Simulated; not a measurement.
One change: `CC1=N[CH]1[SnH3]` becomes `CC1=NC1C`.

PBE0-D4/def2-TZVP geometries, multiplicity 1.

Elements past krypton have def2 core potentials.

| property | `CC1=N[CH]1[SnH3]` |
| --- | --- |
| size of the dipole moment (ωB97M-V/def2-TZVPP) / D | 2.76 |
| LUMO energy (PBE/def2-TZVPP) / eV | -1.41 |
| size of the dipole moment (PBE/def2-TZVPP) / D | 2.75 |
| HOMO–LUMO gap (PBE0/def2-TZVPP) / eV | 7.02 |
| HOMO energy (PBE0/def2-TZVPP) / eV | -7.31 |
| size of the dipole moment (B3LYP/def2-TZVPP) / D | 2.78 |

Task: What does the change do to each property? (Estimate.)

Result: The calculation gave: 
| property | `CC1=NC1C` | shift |
| --- | --- | --- |
| size of the dipole moment (ωB97M-V/def2-TZVPP) / D | 2.68 | -0.08 |
| LUMO energy (PBE/def2-TZVPP) / eV | -1.11 | 0.30 |
| size of the dipole moment (PBE/def2-TZVPP) / D | 2.60 | -0.15 |
| HOMO–LUMO gap (PBE0/def2-TZVPP) / eV | 7.32 | 0.30 |
| HOMO energy (PBE0/def2-TZVPP) / eV | -7.27 | 0.04 |
| size of the dipole moment (B3LYP/def2-TZVPP) / D | 2.67 | -0.11 |

Dipoles are sizes alone; their direction can turn.

B3LYP here is the variant with VWN-RPA as its local correlation; programs differ in this.

Positive LUMOs are unbound, so they and the gaps depend on the basis.

Wall-clock times of runs on species here (12 atoms): PBE0-D4/def2-TZVPP single point (2 runs), 2 to 2.3 s each; B97M-V/def2-TZVPP single point, 5.5 s; PBE0-D4/def2-TZVP relaxation (2 runs), 20 to 39 s each; PBE0-D4/def2-TZVP vibrational analysis, 2.1 min. They ran on 4 threads of Arm Neoverse V2 or Intel Xeon 6975P-C. The hosts were shared, so the times are rough. The program was a development build.
